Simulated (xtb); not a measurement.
Species: [Sc(F)2(OH)] (charge 0, multiplicity 1).

Task: Give a relaxed geometry from GFN2-xTB in xtb.

Result: This is not unique; one that fits is the end point of this relaxation (other conformers can exist).
Z-matrix (Å, degrees):
```
Sc
F 1 1.7702
F 1 1.7711 2 112.51
O 1 1.7729 2 123.89 3 -179.96
H 4 0.9577 3 151.34 1 179.77
```
